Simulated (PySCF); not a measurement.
Broadened absorption spectrum of C8H12

Compound: C₈H₁₂.
SMILES: `C=C(C)C(=C)/C=C\C`

Method: TDDFT PBE0/def2-SVPD, vertical, gas phase, core orbitals frozen in the response (PySCF 2.14.0, density-fitted response routines). One conformer (not necessarily the lowest) at the GFN2-xTB geometry, without solvent, vibrations or thermal averaging. Torsions of this conformer, `[CH2:1]=[C:2]([CH3:3])[C:4](=[CH2:5])/[CH:6]=[CH:7]\[CH3:8]`: C1–C2–C4–C5 148°, C2–C4–C6–C7 -49°.

Each state is given a Gaussian of 0.25 eV full width at half maximum, with ε(max) = 2.175×10⁸ f / Δν̃ (Δν̃ the width in cm⁻¹). The cross-section is σ = 3.8235×10⁻²¹ ε cm², given in Mb (10⁻¹⁸ cm²). The width is an assumption, not a result. The curve ends short of the highest state used, and states not computed would add to its high-energy end.

λ (nm), σ (Mb) and a bar:
```
    206.1      10.09 ###
    207.9      20.94 #######
    209.6      34.92 ############
    211.4      48.23 ################
    213.2      53.36 ##################
    214.9      48.34 ################
    216.7      36.06 ############
    218.4      23.80 ########
    220.2      15.11 #####
    222.0      12.45 ####
    223.7      14.30 #####
    225.5      18.12 ######
    227.2      20.85 #######
    229.0      21.01 #######
    230.8      18.29 ######
    232.5      14.45 #####
    234.3      11.27 ####
    236.0      11.19 ####
    237.8      16.05 #####
    239.6      27.05 #########
    241.3      42.59 ##############
    243.1      61.81 #####################
    244.8      78.34 ##########################
    246.6      89.22 ##############################
    248.3      90.35 ##############################
    250.1      81.83 ###########################
    251.9      66.35 ######################
    253.6      49.37 ################
    255.4      32.71 ###########
    257.1      20.28 #######
    258.9      11.16 ####
    260.7       5.62 ##
    262.4       2.71 #
    264.2       1.16 
    265.9       0.48 
    267.7       0.18
```

**Question.** Locate the maxima and give the states behind the curve.

**Answer.** 248 nm (5.01 eV), ε about 24000, made up of S1 (100%); 228 nm (5.43 eV), ε about 5600, made up of S2 (100%); 213 nm (5.82 eV), ε about 14000, made up of S3 (100%) (ε in L mol⁻¹ cm⁻¹; maxima over ε = 5, shares over 10%). The states used: S1 5.01 eV (f 0.221); S2 5.43 eV (f 0.051); S3 5.82 eV (f 0.129); S4 6.16 eV (f 0.0051); S5 6.46 eV (f 0.018); S6 6.62 eV (f 0.044).

**Question.** What would ε be at 5.01 eV, the highest of these maxima, with half the width (0.125 eV)?

**Answer.** About 47500 L mol⁻¹ cm⁻¹ against 23800, a factor of about 2.00; a lone state at its own centre would give exactly 2.

**Question.** Does any computed singlet lie in the visible range?

**Answer.** No computed singlet lies in the visible range (380 to 750 nm); the lowest, at 248 nm, stands 1.74 eV above its violet end (3.26 eV); a Tamm–Dancoff triplet lies at 403 nm, without intensity as long as spin–orbit coupling is left out.

**Question.** Coming from long wavelengths, where does ε first pass 100 L mol⁻¹ cm⁻¹?

**Answer.** At about 266 nm (4.66 eV), 0.35 eV below S1.

Rough CPU time on one thread of a shared machine: about 2.5 min (with the writing of density and orbital grids).

Time and hardware: the TDDFT PBE0/def2-SVPD run behind this (20 atoms in its input) took 2.9 min of wall time on one thread (processor not recorded).
